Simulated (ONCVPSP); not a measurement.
# titanium (Ti): ONCV pseudisation with PBE, scalar-relativistic reference atom.

```
Element                 : titanium
Generator               : ONCVPSP 4.0.1
Type                    : optimised norm-conserving Vanderbilt (ONCV)
Functional              : PBE
Relativity              : scalar-relativistic
Frozen core             : [Ne] 3s2
Valence charge          : 10
Reference configuration : 3p6 3d2 4s1.75 4p0.25
Partial waves           : 4s: rc 2.90 bohr, ncon 4, nbas 7, qcut 2.5 1/bohr, 2 projectors, debl 2.6 Ha; 3p+4p: rc 1.50 bohr, ncon 3, nbas 8, qcut 11.4 1/bohr, 2 projectors; 3d: rc 2.40 bohr, ncon 4, nbas 8, qcut 7.9 1/bohr, 3 projectors, debl 2.2 Ha
Local potential         : polynomial inside 1.45 bohr (lpopt 5, dvloc0 6 Ha)
Core correction         : Teter function, fcfact 2.25, rcfact 1.5
```

All-electron outer shells of the reference configuration (PBE, scalar-relativistic, ld1.x):

| shell | level (eV) | outermost node (bohr) | outermost maximum (bohr) |
| --- | --- | --- | --- |
| 2p | -444.60 | – | 0.22 |
| 3s | -62.98 | 0.40 | 0.87 |
| 3p | -39.21 | 0.37 | 0.90 |
| 4s | -4.67 | 1.24 | 2.92 |
| 3d | -4.58 | – | 0.98 |
| 4p | -1.63 | 1.39 | 3.80 |

(1) Estimate the cutoffs (Ha) at which the residual kinetic energy of the hardest occupied pseudo-wave falls to 1 and 0.1 mHa per electron.

(2) Does the potential have ghost states?

(3) Tests: 3p6 3d2 4s2 4p0; 3p6 3d2 4s1 4p0; 3p6 3d2 4s0 4p0; 3p6 3d3 4s0 4p0. Which has the largest error in its energy relative to the reference configuration, and how large is it?

## Answers

(1) 20 Ha and 34 Ha.

(2) No bound ghost flagged; GHOST(+) flagged for s at 85.3 eV.

(3) 3p6 3d3 4s0 4p0, with +18 meV (all-electron minus pseudo) on +6.64 eV.

Run time: the ONCVPSP run behind this took 4.7 s (wall time) on one thread (processor not recorded).
